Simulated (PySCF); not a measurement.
Compound: C5H10AlO3 (charge -1).
Structure used (PBE0-D3(BJ)/def2-SVP), in Å, numbered top down from 1:
```
atom  x, y, z in Å
O1    -1.5372    1.4950   -1.4569
C2    -1.7668    1.3273   -0.2471
O3    -2.7723    1.5583    0.4415
C4    -0.6512    0.6046    0.5720
C5    -0.9951   -0.8639    0.7441
C6    -0.6671   -1.4182   -0.6466
C7     0.4821   -0.5296   -1.1422
O8     0.6119    0.5173   -0.1619
Al9    2.3065    0.8181    0.6895
H10   -0.4377    1.1446    1.5043
H11   -0.3595   -1.3307    1.5149
H12   -2.0507   -0.9745    1.0241
H13   -1.5327   -1.2961   -1.3117
H14   -0.3860   -2.4821   -0.6242
H15    0.2453   -0.0510   -2.0992
H16    1.4508   -1.0506   -1.1902
H17    3.3259    0.8068   -0.5648
H18    2.4675   -0.4801    1.6531
H19    2.1297    2.2162    1.4678
```

All values: PBE0/pcSseg-1 (PySCF, non-relativistic), on one gas-phase PBE0-D3(BJ)/def2-SVP geometry that isn't relaxed in the solvent. The solvent is an IEF-PCM continuum (cavity from Bondi-type radii × 1.2). Only the electrostatic response of the medium enters.

Gas phase at PBE0/pcSseg-1: HOMO -2.24 eV, LUMO 3.77 eV.

**Question.** What does the continuum do to the energy and the frontier levels at PBE0/pcSseg-1 in benzene and water?

**Answer.** 
```tsv
solvent	ε	E(solvent) − E(gas) (kcal/mol)	polarisation term (kcal/mol)	distortion of the solute (kcal/mol)	HOMO (eV)	LUMO (eV)
benzene	2.271	-30.79	-31.43	0.64	-4.60	1.93
water	78.36	-57.60	-60.71	3.11	-6.51	0.57
```

The polarisation term is half the interaction of the solute with the surface charges that it induces; the rest is the cost of distorting the solute's density. The sum is the electrostatic part of solvation alone. From benzene to water the lowering changes by a factor 1.87, Born's factor 1 − 1/ε by 1.76 and ε itself by 34.5.

**Question.** Which radius a makes Born's formula ΔE = −(q²/2a)(1 − 1/ε) give the value in water?

**Answer.** a = q²(1 − 1/ε)/(2|ΔE|) = 2.85 Å, with q = -1 e and |ΔE| = 0.0918 Eh; the farthest nucleus lies 3.48 Å from the centroid of the nuclei. The formula assumes a point charge at the centre of a sphere.

**Question.** Which Hirshfeld charges (PBE0/pcSseg-1) respond most in benzene (means over atoms taken as equivalent)?

**Answer.** 
| atoms | environment | gas (e) | solvent (e) | change |
| --- | --- | --- | --- | --- |
| O3 | carboxylate oxygen | -0.415 | -0.432 | -0.017 |
| O1 | carboxylate oxygen | -0.392 | -0.405 | -0.013 |
| H14 | methylene hydrogen | +0.031 | +0.042 | +0.011 |
| Al9 | aluminium bonded to O and 3 H | +0.265 | +0.272 | +0.007 |
| H16 | methylene hydrogen | +0.038 | +0.044 | +0.006 |
| H11 | methylene hydrogen | +0.027 | +0.034 | +0.007 |
| H17/H18/H19 | Al–H hydrogen | -0.218 | -0.221 | -0.003 |
| H10 | methine hydrogen | +0.042 | +0.045 | +0.003 |
| C6 | ring CH2 carbon | -0.075 | -0.073 | +0.002 |
| O8 | oxygen bonded to Al and 2 C | -0.063 | -0.066 | -0.003 |
| H12 | methylene hydrogen | +0.040 | +0.043 | +0.003 |
| C5 | ring CH2 carbon | -0.080 | -0.078 | +0.002 |

**Question.** How do the nuclear quadrupole coupling constants eQVzz/h respond in benzene?

**Answer.** 
| nucleus | Q (barn) | gas (MHz) | solvent (MHz) | η gas | η solvent |
| --- | --- | --- | --- | --- | --- |
| 17O at O1 | -0.0256 | 8.47 | 8.47 | 0.34 | 0.35 |
| 17O at O3 | -0.0256 | 8.16 | 8.12 | 0.36 | 0.38 |
| 17O at O8 | -0.0256 | 11.93 | 11.85 | 0.62 | 0.61 |
| 27Al at Al9 | 0.1466 | 25.31 | 25.13 | 0.12 | 0.12 |

Run times: 3 timed runs behind this (PBE0/pcSseg-1 NMR shielding; inputs of 19 atoms) needed 71 to 85 s of wall time each, on one thread of Arm Neoverse N1. The hosts were shared with other jobs, which can slow a run.
